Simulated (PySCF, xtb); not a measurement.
Al(F)(NCO)(OH) (CHAlFNO2), SMILES [OH][Al]([N]=C=O)[F].

GFN2-xTB in xtb at its own geometry gives an orbital gap of 4.56 eV and a dipole moment of 3.25 D.

Geometry: B3LYP-D3(BJ)/def2-SVP. The structure was generated by enumeration; whether it is a known compound was not checked. One conformer was computed; it need not be the lowest.

**Question.** What does PBE0/def2-TZVP (PySCF) give? (Estimate from the structure and the level; the computed values follow.)

**Answer.** gap 8.06 eV (levels -8.99 and -0.94 eV), dipole 2.15 D.
